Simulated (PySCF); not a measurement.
The vertical singlet excitations below were computed for one of the candidates. Computed with TDDFT CAM-B3LYP/def2-SVPD, vertical, gas phase, core orbitals frozen in the response in PySCF 2.14.0, density-fitted response routines. Geometries: GFN2-xTB, one conformer each.

```
state  E (eV)       f   main configurations (H = HOMO, L = LUMO)
   S1    5.28   0.015        H→L (41%), H→L+1 (14%), H→L+2 (11%)
   S2    5.42  0.0045    H-2→L (27%), H→L+1 (24%), H-1→L+1 (14%)
   S3    5.82   0.099                     H→L (34%), H→L+2 (34%)
   S4    6.10   0.017    H-1→L (38%), H-2→L (15%), H-2→L+1 (12%)
   S5    6.53   0.149      H→L+1 (51%), H-1→L (12%), H→L+2 (10%)
   S6    6.60  0.0057                                H→L+3 (64%)
   S7    6.87   0.087  H-1→L+2 (34%), H-2→L+1 (18%), H→L+2 (16%)
   S8    6.92   0.596  H-1→L+1 (32%), H-2→L+1 (27%), H-2→L (17%)
```

Question: Which structure fits? All have the formula C7H8S.
A. `S=C(C#CCC=C)C`
B. `SCc1ccccc1`
C. `CSC=C1C=CC=C1`
D. `c1cc(C2CC2)cs1`

Answer: B. Its S1 lies at 5.28 eV; the nearest of the others has S1 at 5.59 eV. S1 is HOMO→LUMO (41%), HOMO→LUMO+1 (14%), HOMO→LUMO+2 (11%). Löwdin shares by element: HOMO sulfur 52%, carbon 25% or more (atoms not listed hold the other 22%); LUMO carbon 44% or more, sulfur 16% (atoms not listed hold the other 40%). At the same level the other candidates give, for their lowest levels:
- `c1cc(C2CC2)cs1`: 5.59 eV (f 0.109); 6.00 eV (f 0.076); 6.00 eV (f 0.002); 6.37 eV (f 0.003); 6.51 eV (f 0.003); T1 3.79 eV; HOMO -7.70, LUMO 0.80 eV
- `CSC=C1C=CC=C1`: 3.44 eV (f 0.011); 4.20 eV (f 0.519); 5.45 eV (f 0.001); 5.96 eV (f 0.006); 6.24 eV (f 0.001); T1 2.34 eV; HOMO -7.35, LUMO -0.80 eV
- `C=CCC#CC(C)=S`: 2.19 eV (f 0.000); 4.12 eV (f 0.001); 4.48 eV (f 0.291); 5.85 eV (f 0.002); 6.11 eV (f 0.022); T1 1.76 eV; HOMO -7.69, LUMO -1.48 eV

The values belong to the conformer `[SH:1][CH2:2][c:3]1[cH:4][cH:5][cH:6][cH:7][cH:8]1`: S1–C2–C3–C4 -81°, H–S1–C2–C3 -56°.
Triplets come from the Tamm–Dancoff approximation.

Run times: 4 timed runs behind this (TDDFT CAM-B3LYP/def2-SVPD; inputs of 16 atoms) took 52 to 99 s of wall time each, on one thread of Arm Neoverse N1 or Arm Neoverse V1 (where recorded). Some hosts were shared, so the times are rough.
